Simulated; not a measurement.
Reactions of C$_{3}$H$_{9}$FSi (`CC([SiH3])CF`).

Gas-phase electronic energies from the program, PBE0-D4/def2-TZVP geometries. CCSD(T)/CBS is the MP2 limit (def2-TZVPP, def2-QZVPP) plus CCSD(T) − MP2 in def2-TZVPP, frozen cores. This one scheme is used for every species. Triplets are unrestricted, without spin–orbit coupling. One conformer a species, not always the lowest.

Problem. Order these by ΔE at CCSD(T)/CBS, lowest first. (Estimate.)
A. `CC([SiH3])CF` + H₂O → `CC(O)CF` + SiH₄
B. `CC([SiH3])CF` + HCl → `CC(Cl)CF` + SiH₄
C. `CC([SiH3])CF` → `FCC[SiH3]` + `[CH2]` (triplet)
D. `CC([SiH3])CF` + H₂O → `CC([SiH3])CO` + H–F
E. `CC([SiH3])CF` + HCl → `CC([SiH3])CCl` + H–F
F. `CC([SiH3])CF` + `[CH3][AlH][OH]` → `[CH3][AlH][O][SiH3]` + `CCCF`
G. `CC([SiH3])CF` + `C=C(N)S` → `C=C(N)S[SiH3]` + `CCCF`
H. `CC([SiH3])CF` + `CCBO` → `CCBO[SiH3]` + `CCCF`

Solution. F (-121.1 kJ/mol), H (-98.1 kJ/mol), G (-75.5 kJ/mol), E (-28.3 kJ/mol), D (+4.0 kJ/mol), B (+36.3 kJ/mol), A (+56.4 kJ/mol), C (+433.0 kJ/mol).

Largest T1 diagnostic: 0.012, for `C=C(N)S[SiH3]`.

Wall times of runs on species here: PBE0-D4/def2-TZVP vibrational analysis (16 runs), 0.8 s to 4 min each. They ran on 2 to 4 threads of various AMD EPYC, Arm Neoverse and Intel Xeon processors (where recorded). Some shared hosts; development build.
